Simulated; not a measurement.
Reactions of `C[CH2][In]([F])[F]`.

Program: an electronic-structure code. Geometries: PBE0-D4/def2-TZVP. ΔE: electronic, gas phase. CBS: MP2 limit from def2 TZ/QZ plus the TZ coupled-cluster correction, frozen cores. This one scheme is used for every species. Elements past krypton have def2 core potentials. For Br, In, Se outer-core shells are correlated without core-valence functions, which leaves a few kJ/mol of doubt a bond. Scalar relativity is left out up to krypton. One conformer a species, not always the lowest.

```csv
reaction,CCSD(T)/CBS(def2) (kcal/mol)
`C[CH2][In]([F])[F]` + `S=CS` → `CCSC=S` + `[F][InH][F]`,6.0
`C[CH2][In]([F])[F]` + `CCCCCC` → `CCCCCCCC` + `[F][InH][F]`,5.9
`C[CH2][In]([F])[F]` + `B1N[SiH2]1` → `CN1B[SiH2]1` + `[CH3][In]([F])[F]`,?
`C[CH2][In]([F])[F]` + CH₃OH → `O[CH2][In]([F])[F]` + `CC`,3.4
`C[CH2][In]([F])[F]` + CH₃SH → `C[S][In]([F])[F]` + `CC`,-21.0
`C[CH2][In]([F])[F]` + HBr → `[F][In]([F])[Br]` + `CC`,?
`C[CH2][In]([F])[F]` + `FB[SeH]` → `C[Se]BF` + `[CH3][In]([F])[F]`,-2.2
```

Fill in the missing values. (Estimate.)

The calculation gave: `C[CH2][In]([F])[F]` + `B1N[SiH2]1` → `CN1B[SiH2]1` + `[CH3][In]([F])[F]`: +2.0 kcal/mol; `C[CH2][In]([F])[F]` + HBr → `[F][In]([F])[Br]` + `CC`: -29.4 kcal/mol.

Largest T1 diagnostic: 0.018, for `S=CS`.

Wall-clock times of runs on species here: PBE0-D4/def2-TZVP vibrational analysis (15 runs), 3.5 s to 2.6 min each. They ran on 2 to 4 threads of various AMD EPYC, Arm Neoverse and Intel Xeon processors (where recorded), plus one NVIDIA H100 GPU for one of the runs. Some shared hosts and GPUs; development build.
